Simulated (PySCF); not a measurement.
Several species in one continuum solvent.

All values: PBE0/pcSseg-1 (PySCF, non-relativistic), each on one gas-phase PBE0-D3(BJ)/def2-SVP geometry that isn't relaxed in the solvent. The solvent is an IEF-PCM continuum (cavity from Bondi-type radii × 1.2). Specific hydrogen bonds and non-electrostatic terms are outside this model.

Question: Order them by E(solvent) − E(gas) in water (ε = 78.36), most negative first (kcal/mol).
A. `[CH2:1]=[C:2]([O:3][CH3:4])[C@@H:5]1[CH2:6][SiH2:7]1` with C1–C2–O3–C4 0°, C1–C2–C5–C6 -143°
B. `[CH2:1]=[CH:2][Si@@H:3]1[CH2:4][CH2:5][CH2:6][O:7]1` with C1–C2–Si3–C4 -130°, C2–Si3–C4–C5 -97°, Si3–C4–C5–C6 -35°, C4–C5–C6–O7 41°, C5–C6–O7–Si3 -26°
C. `[CH3:1][C:2]#[C:3][CH2:4][SiH2:5][O:6][CH3:7]` with C3–C4–Si5–O6 -179°, C4–Si5–O6–C7 -178°

Answer: C (-4.4), B (-3.9), A (-3.3).

```
                SMILES  charge  ΔE (kcal/mol)  polarisation term (kcal/mol)  HOMO shift (eV)  dipole gas (D)  dipole solvent (D)  atoms
         CC#CC[SiH2]OC       0           -4.4                          -5.0            -0.17            0.83                1.06     17
      C=C[Si@@H]1CCCO1       0           -3.9                          -4.4            -0.07            1.65                2.17     17
C=C(OC)[C@@H]1C[SiH2]1       0           -3.3                          -3.7            -0.12            0.73                0.75     17
```

The polarisation term is half the interaction of the solute with the induced surface charges.

Cost: 6 timed runs behind this (PBE0/pcSseg-1 NMR shielding; inputs of 17 atoms) took 16 to 43 s of wall time each (median 33 s), on one thread of various Arm Neoverse processors. The hosts were shared with other jobs.
